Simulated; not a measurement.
Results of a calculation; reference values are marked as such.
Pa82+, 9 electrons, occupied as [He] 2s2 2p5.

Level of theory: non-relativistic Kohn-Sham, TPSS, spin-polarised, spherical densities, point nucleus; open shells are filled with parallel spins first (spin-orbit coupling, left out, can overturn this in heavy ions); meta-GGA in the generalised Kohn-Sham scheme; relativity is left out, which matters for an element this heavy (a radial shooting solver on a logarithmic mesh with Libxc functionals).

Energy parts (hartree):
total: -14888.9199
kinetic: 14888.5373
electron-nucleus: -30404.1056
Hartree: 766.0707
exchange-correlation: -139.4222

Orbitals (lengths in bohr, moments of r in powers of bohr):
orbital	occ.	eigenvalue (hartree)	<1/r>
1s up	1	-3924.485	90.52
1s down	1	-3923.809	90.53
2s up	1	-913.9086	21.90
2s down	1	-912.8679	21.88
2p up	3	-898.9505	21.86
2p down	2	-897.6799	21.85

The highest occupied level is 2p down at -24427 eV. Summed over all electrons, <r^2> = 0.03146 bohr^2, which gives a Langevin (diamagnetic) susceptibility term of -0.0249 x 10^-6 cm^3/mol. Spin moment in Bohr magnetons: 1. The electron density at the nucleus is 5.302e+05 e/bohr^3. For comparison, the ionisation energy in NIST's Atomic Spectra Database is 25080 eV (theoretical). In exact Kohn-Sham theory the highest level is minus the ionisation energy, but local and semilocal functionals leave it too shallow, through self-interaction and a potential that decays too fast; potentials with the right tail come closer.

The run behind this needed 0.07 s of wall time on one thread (processor not recorded).
